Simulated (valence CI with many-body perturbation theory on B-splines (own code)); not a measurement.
# Ir44+: what the settings do

Calculated by relativistic CI+MBPT: five valence electrons over a frozen Dirac-Fock core [Ar] 3d10, a basis of 6 s, 6 p, 5 d, 3 f, 1 g functions for each j, with the one-electron correlation potential Σ1 (screened to all orders), the two-electron term Σ2, the three-electron term Σ3, Breit, model QED; selected single and double excitations, second order for the rest, scaled by the run's own slope (own B-spline code, finite nucleus).

No measured spectrum was set against this ion. As an estimate, large intervals hold to a few tenths of a per cent, small ones and those within an open d or f shell to about a per cent. Among the levels kept, up to 370 cm⁻¹ of a level comes from second order outside the variational space, and about a tenth of that is noise between levels of different J, which matters for small intervals.

The reference run has the lowest level (4s^2 4p1/2^2 4p3/2) J=3/2 and an ionisation energy of 2260.14 eV. Its largest variational space holds 10000 state functions.

Levels are named by their leading jj configuration (3d3/2^4 stands for four electrons in 3d with j = 3/2), which in mixed levels can hold well under half, so a name can repeat and another be missing. Letters in brackets count levels of one name in rising energy.

Changed runs:
A. logarithmic knot step 0.27 → 0.2
B. three-electron term on → off; hole-hole ladder in Σ2 on → off
C. correlating orbitals by l 3 3 3 2 1 → 5 5 4 1 2
D. factor on the speed of light 1 → 0.9 (bad on purpose)

Excitation energies of the reference run in cm⁻¹, and shifts in cm⁻¹:

| Level | Reference | A | B | C | D |
| --- | --- | --- | --- | --- | --- |
| (4s^2 4p1/2 4p3/2^2) J=3/2 | 898729 | +3.1 | -284 | -95 | +291955 |
| (4s^2 4p1/2 4p3/2^2) J=5/2 | 945466 | +3.0 | -96 | -34 | +291743 |
| (4s^2 4p1/2 4p3/2^2) J=1/2 | 1004310 | +2.9 | +156 | +27 | +292334 |
| (4s^2 4p1/2^2 4d3/2) J=3/2 | 1328460 | -0.2 | -334 | +108 | +16843 |
| (4s^2 4p1/2^2 4d5/2) J=5/2 | 1573790 | +0.1 | -376 | +21 | +78639 |
| (4s 4p1/2^2 4p3/2^2) J=5/2 | 1766940 | -0.1 | -439 | -116 | +317075 |
| (4s 4p1/2^2 4p3/2^2) J=1/2 | 1881980 | -0.2 | -181 | -30 | +329311 |
| (4s 4p1/2^2 4p3/2^2) J=3/2 | 1898300 | +0.1 | -283 | -21 | +326966 |
| (4s^2 4p3/2^3) J=3/2 | 1911530 | +6.0 | -68 | -53 | +584601 |
| (4s^2 4p1/2 4p3/2 4d3/2) J=5/2 [a] | 2221580 | +2.9 | -665 | -8.8 | +306722 |
| (4s^2 4p1/2 4p3/2 4d3/2) J=3/2 [a] | 2225210 | +2.8 | -662 | -45 | +308819 |
| (4s^2 4p1/2 4p3/2 4d3/2) J=1/2 [a] | 2227170 | +2.9 | -681 | -54 | +307725 |
| Ionisation energy (eV) | 2260.14 | +0.00082 | +0.28 | -0.016 | +5.94 |

Run times: 5 timed runs behind this took 34 to 40 s of wall time each (median 35 s), on one thread of Intel Xeon Platinum 8488C (Sapphire Rapids). The hosts were shared, so the times are rough.
